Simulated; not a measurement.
The first iterations of a band of CH5BN2O (10 atoms, charge 0, multiplicity 1).

Computed with RKS PBE0-D4/6-31G*.

```json
{
  "movable images": "7",
  "climbing image": "yes",
  "spring": "5.0 eV/Å²",
  "optimiser": "quadratic models (default)",
  "start path": "IDPP",
  "force threshold": "0.05 eV/Å",
  "iteration limit": "60",
  "end points": "relaxed"
}
```

Initial state:

```xyz
10
Properties=species:S:1:pos:R:3
N -0.117 1.076 1.542
B -0.504 0.201 0.518
N 0.452 -0.209 -0.488
C 0.198 -1.063 -1.537
O -0.859 -1.598 -1.773
H 0.806 1.467 1.656
H -0.768 1.373 2.250
H -1.621 -0.210 0.469
H 1.404 0.135 -0.460
H 1.093 -1.222 -2.174
```

Final state:

```xyz
10
Properties=species:S:1:pos:R:3
N -0.117 1.076 1.542
B -0.504 0.200 0.520
N 0.452 -0.209 -0.488
C 0.197 -1.062 -1.537
O -0.860 -1.597 -1.775
H -0.767 1.372 2.251
H 0.805 1.470 1.654
H -1.619 -0.214 0.472
H 1.403 0.135 -0.461
H 1.092 -1.221 -2.174
```

| iteration | highest image above the first end (eV) | largest band force component (eV/Å) |
| --- | --- | --- |
| 1 | 1.153 | 1.889 |
| 2 | 1.040 | 1.102 |
| 3 | 0.965 | 1.852 |

Question: Does the band converge within its limit, and where does its top end?

Answer: The run converged. It ended after 9 iterations with the highest image 0.800 eV above the first end. A vibrational analysis at the climbing image gives one clearly imaginary mode, 474i cm⁻¹: a first-order saddle point.

The run took 2.3 min on 1 thread of Intel(R) Xeon(R) 6975P-C (Granite Rapids) (shared host), peak memory 0.2 GiB.
